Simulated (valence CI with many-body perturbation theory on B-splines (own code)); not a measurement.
# Missing levels of Og XVI

Level of theory: relativistic CI+MBPT: three valence electrons over a frozen Dirac-Fock core [Rn] 5f14, a basis of 7 s, 7 p, 8 d, 6 f, 4 g, 1 h functions for each j, with the one-electron correlation potential Σ1 (screened to all orders), the two-electron term Σ2, the three-electron term Σ3, Breit, model QED; selected single and double excitations, second order for the rest, scaled by the run's own slope (own B-spline code, finite nucleus).

No measured spectrum was set against this ion. As an estimate, terms of the open shell hold to 2 to 4 % of their energy, and close levels can change places. Excitations out of the core, of the other parity, are not computed and may begin above about 51.8 eV (a cautious bound); beyond it only levels of the ground parity were kept, without lifetimes. The start configuration was taken from a lighter ion of the sequence.

| Level | E (cm⁻¹) |
| --- | --- |
| (6d3/2^3) J=3/2 | 0.0 |
| (6d3/2^2 6d5/2) J=5/2 [a] | ? |
| (6d3/2^2 6d5/2) J=3/2 | 72314 |
| (6d3/2^2 6d5/2) J=7/2 | ? |
| (6d3/2^2 6d5/2) J=1/2 | 78455 |
| (6d3/2^2 6d5/2) J=9/2 | ? |
| (6d3/2^2 6d5/2) J=5/2 [b] | 105730 |
| (6d3/2 6d5/2^2) J=7/2 [a] | 142730 |
| (6d3/2 6d5/2^2) J=9/2 | ? |
| (6d3/2 6d5/2^2) J=3/2 [a] | ? |
| (6d3/2 6d5/2^2) J=1/2 | 155540 |
| (6d3/2 6d5/2^2) J=5/2 [a] | 158620 |
| (6d3/2 6d5/2^2) J=11/2 | 160480 |
| (6d3/2 6d5/2^2) J=5/2 [b] | 168500 |
| (6d3/2 6d5/2^2) J=7/2 [b] | 169680 |
| (6d3/2 6d5/2^2) J=3/2 [b] | ? |
| (6d5/2^3) J=9/2 | 225270 |
| (6d5/2^3) J=3/2 | 239480 |
| (6d5/2^3) J=5/2 | 252700 |
| (6d3/2^2 7s) J=3/2 | 297770 |

Levels are named by their leading jj configuration (3d3/2^4 stands for four electrons in 3d with j = 3/2), which in mixed levels can hold well under half, so a name can repeat and another be missing. Letters in brackets count levels of one name in rising energy.

**Question.** The levels stand in rising order. What does the calculation give for the missing energies?

**Answer.** (6d3/2^2 6d5/2) J=5/2 [a] 65739; (6d3/2^2 6d5/2) J=7/2 78401; (6d3/2^2 6d5/2) J=9/2 79143; (6d3/2 6d5/2^2) J=9/2 148730; (6d3/2 6d5/2^2) J=3/2 [a] 153330; (6d3/2 6d5/2^2) J=3/2 [b] 192220.

The calculation behind this took 3.6 min (wall time) on one thread of Arm Neoverse N1. The host was shared, so the time is rough.
